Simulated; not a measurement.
Abridged output of a molecular run:

```
Functional definition: HF
1132 factors; integrals over basis functions are off by at most 1.2e-3 eV
mean field evaluation 1: about -27420.4267 eV, gradient 3.3e1 eV
mean field evaluation 2: about -27420.4284 eV, gradient 3.3e1 eV
mean field evaluation 4: about -27423.4706 eV, gradient 3.3e0 eV
mean field evaluation 8: about -27423.5267 eV, gradient 1.9e-1 eV
mean field evaluation 16: about -27423.5227 eV, gradient 5.4e-1 eV
mean field -27423.52710762 eV, -1007.7960328707 hartree, gradient 1.7e-6 eV, S^2 0.000000; 0 other end points of the search recorded, 0 dependent functions left out
17 core orbitals not correlated: weight in the atoms' cores, before any rotation towards them, 1.000 or more for the frozen orbitals, at most 0.000 for the correlated occupied ones
reference -27423.52710762 eV, -1007.7960328707 hartree; 15, 15 occupied and 85, 85 virtual orbitals, 1132 factors
second order -16.85957414 eV of doubles, -0.00000000 eV of singles
cycle   1  -17.91939415 eV  change    -1.1e0 eV  update   1.1e-1
cycle   2  -18.49053127 eV  change   -5.7e-1 eV  update   3.4e-2
cycle   3  -18.60009645 eV  change   -1.1e-1 eV  update   1.7e-2
cycle   4  -18.59457075 eV  change    5.5e-3 eV  update   4.7e-3
cycle   5  -18.59156518 eV  change    3.0e-3 eV  update   2.0e-3
cycle   6  -18.59151824 eV  change    4.7e-5 eV  update   7.8e-4
cycle   7  -18.59137032 eV  change    1.5e-4 eV  update   3.0e-4
cycle   8  -18.59134856 eV  change    2.2e-5 eV  update   1.3e-4
cycle   9  -18.59139289 eV  change   -4.4e-5 eV  update   5.3e-5
cycle  10  -18.59138565 eV  change    7.2e-6 eV  update   2.3e-5
perturbative correction -0.52000703 eV, -0.0191099058 hartree
Total energy: -27442.63850030 eV, -1008.4983635975 hartree
```

Its atoms:

```xyz
12

F     1.469    1.018   -2.260
Si    0.018    0.565   -1.745
C    -0.084    0.599    0.088
Si    0.749   -0.703    1.054
Si   -1.717   -0.327    0.755
H    -0.960    1.497   -2.359
H    -0.211   -0.823   -2.222
H     0.029    1.590    0.528
H     1.539   -1.723    0.328
H     1.316   -0.346    2.369
H    -0.593   -1.585    1.301
H    -1.554    0.238    2.163
```

(1) Which basis set was used?
A. def2-TZVPP
B. def2-SVP
C. def2-QZVPP
D. def2-TZVPPD

(2) Write the keys of the input that set method, charge and spin (a neutral closed shell needs none for the last two).

Results:

(1) B. It gives 117 functions.

(2) 
```yaml
correlation: {method: ccsd_t}
```

Wall times of runs on this molecule (12 atoms): CCSD(T)/def2-SVP single point, 4.7 s; CCSD(T)/def2-TZVPP single point, 2.5 min. They ran on 4 threads of AMD EPYC 7B13. The hosts were shared, so the times are rough. The program was a development build.
